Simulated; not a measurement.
Task: Numerical settings for neutral roentgenium, [Rn] 5f14 6d10 7s1. Calculated with a radial shooting solver on a logarithmic mesh with Libxc functionals: scalar-relativistic Kohn-Sham, PBE, spin-polarised, spherical densities, finite nucleus; open shells are filled with parallel spins first (spin-orbit coupling, left out, can overturn this in heavy ions); Fermi nuclear charge, rms radius 6.05 fm (estimated from 0.836 A^(1/3) + 0.57 fm). The defaults (mesh step 0.008 in ln r, mesh end at 40 bohr or more with all orbitals vanishing there, Anderson mixing 0.5 over 9 steps, residual threshold near 1e-9 with the energy settled to 1e-9 hartree or 1e-11 of itself, here a cap of 100 iterations) give E = -45781.155 hartree and 6d at -6.152 eV in 15 iterations. Run on one thread of a shared host, so times are rough (Arm Neoverse N1): 0.51 s of CPU time, 0.51 s wall, 15 iterations on 2440 mesh points. One setting is changed at a time: mesh step in ln r 0.12; mesh step in ln r 0.05; mesh step in ln r 0.08; mesh end (bohr) 5; mesh end (bohr) 20; residual threshold 0.01; residual threshold 1e-16; mixing 1.5; linear mixing, mixing 0.2; linear mixing, mixing 0.05; mixing history 20; iteration cap 8. Which runs fail to converge, and which converge to a wrong energy?

Result: Not converged within the cap: mesh step in ln r 0.12; mesh step in ln r 0.08; residual threshold 1e-16; linear mixing, mixing 0.05; iteration cap 8. Settings that end as converged yet miss the energy by more than 1 mhartree: mesh step in ln r 0.05 (+0.00125 hartree); mesh end (bohr) 5 (+0.0781 hartree).
